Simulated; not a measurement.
A set of 12 reactions (redistribution), with CCSD(T)/CBS values in kJ/mol:

| reaction | ΔE |
| --- | --- |
| `[CH3][Sb]([CH3])[SiH3]` + `[NH2][AlH][CH]=O` → `[CH3][Sb]([NH2])[SiH3]` + `[CH3][AlH][CH]=O` | 100.6 |
| `N[SiH](S)CCl` + `O=CB(S)Cl` → `N[SiH](C=O)CCl` + `SB(S)Cl` | 11.5 |
| `[OH][AlH][NH][SiH3]` + `CC[SiH2]I` → `[SiH3]C[SiH2]I` + `C[NH][AlH][OH]` | 85.4 |
| `BC(C)B[SiH3]` + `C[B](Cl)[GeH3]` → `CB(Cl)B[SiH3]` + `B[CH](C)[GeH3]` | 7.5 |
| `B[SiH](C)CF` + `O[Si]([SiH3])(S)Cl` → `C[SiH](S)CF` + `B[Si](O)([SiH3])Cl` | 11.1 |
| `[Cl][AlH][Cl]` + `CB[SiH2]O` → `O[SiH2][AlH][Cl]` + `CBCl` | 42.6 |
| `[CH3][AlH][B](C)F` + `O=C=NBCl` → `CB(F)BCl` + `[CH3][AlH][N]=C=O` | -67.4 |
| `F[SiH2][SbH2]` + `CC#C[SiH2]Cl` → `F[SiH2]C#C[SiH2]Cl` + `[CH3][SbH2]` | -2.7 |
| `[CH3][Sn][OH]` + `CCC[BH][AlH2]` → `C[CH2][Sn][CH3]` + `OC[BH][AlH2]` | 163.4 |
| `[SiH3][BH][GaH2]` + `BO[SiH2]C` → `BOB[SiH3]` + `C[SiH2][GaH2]` | -23.0 |
| `N=CB[SiH3]` + `CC(N)BF` → `CB[SiH3]` + `N=CC(N)BF` | -29.4 |
| `[SiH3]B[CH2][InH2]` + `BSC(=C)[SiH3]` → `C=[C]([SiH3])[InH2]` + `BSCB[SiH3]` | 79.7 |

Isolated molecules relaxed with PBE0-D4/def2-TZVP; ΔE leaves out vibrations. CBS: MP2 limit from def2 TZ/QZ plus the TZ coupled-cluster correction, frozen cores. This one scheme is used for every species. Functionals use def2-TZVPP. def2 core potentials past Kr. For Ga, Ge, I, In, Sb, Sn outer-core shells are correlated without core-valence functions, which leaves a few kJ/mol of doubt a bond. Scalar relativity is left out up to krypton. One conformer a species, not always the lowest. Close contacts that the SMILES don't draw, and that count in the energies: Cl···B 2.33 Å in `B[Si](O)([SiH3])Cl`.

(1) Give the mean, mean absolute and largest difference (level minus CCSD(T)/CBS, kJ/mol) for: r2SCAN-D4, PBE0-D4, ωB97X-V, B2PLYP, PBE, r2SCAN, HF/def2-TZVPP, CCSD/def2-TZVPP, CCSD(T)/def2-TZVPP, HF/def2-QZVPP, MP2/def2-QZVPP, SCS-MP2/def2-QZVPP, MP2/CBS(def2), CCSD/CBS(def2). (Estimate.)

The largest T1 diagnostic in the set is 0.016, for `[CH3][Sn][OH]` (customary mark 0.02).

CCSD(T)/CBS is a level of theory with its own doubt, and the functionals carry their triple-zeta basis error, so these figures describe this set and don't rank the functionals.

## Answers

(1) The calculation gave: 
| level | mean | mean absolute | largest |
| --- | --- | --- | --- |
| r2SCAN-D4 | -0.4 | 4.0 | 11.5 |
| PBE0-D4 | -1.8 | 7.1 | 19.7 |
| ωB97X-V | -2.0 | 4.5 | -18.0 |
| B2PLYP | -1.8 | 2.5 | -13.7 |
| PBE | -2.9 | 9.5 | 20.3 |
| r2SCAN | -0.5 | 3.9 | 11.7 |
| HF/def2-TZVPP | -2.7 | 11.3 | -57.2 |
| CCSD/def2-TZVPP | -1.8 | 3.1 | -15.3 |
| CCSD(T)/def2-TZVPP | -1.7 | 2.0 | -6.0 |
| HF/def2-QZVPP | -2.5 | 11.2 | -56.7 |
| MP2/def2-QZVPP | 0.7 | 2.7 | 5.5 |
| SCS-MP2/def2-QZVPP | -0.2 | 2.8 | -7.4 |
| MP2/CBS(def2) | 1.4 | 3.0 | 7.9 |
| CCSD/CBS(def2) | -0.1 | 2.4 | -9.3 |

Wall times of runs on species here (4 to 15 atoms): PBE0-D4/def2-TZVPP single point (48 runs), 0.9 to 6.5 s each on 2 to 4 threads, plus one NVIDIA H100 GPU for one of the runs; r2SCAN-D4/def2-TZVPP single point (48 runs), 1.8 to 11 s each on 2 to 4 threads, plus one NVIDIA H100 GPU for one of the runs; CCSD(T)/def2-QZVPP single point (2 runs), 9 to 18 s each on 2 to 4 threads, plus one NVIDIA H100 GPU for one of the runs; MP2/def2-QZVPP single point (46 runs), 5.5 to 54 s each on 2 to 4 threads, plus one NVIDIA H100 GPU for one of the runs; PBE0-D4/def2-TZVP vibrational analysis (33 runs), 11 s to 6.4 min each on 2 to 4 threads; CCSD(T)/def2-TZVPP single point (48 runs), 2.4 s to 14 min each on 2 to 4 threads, plus one NVIDIA H100 GPU for 2 of the runs. They ran on various AMD EPYC, Arm Neoverse and Intel Xeon processors (where recorded). Some hosts and some GPUs were shared, so the times are rough. The program was a development build.
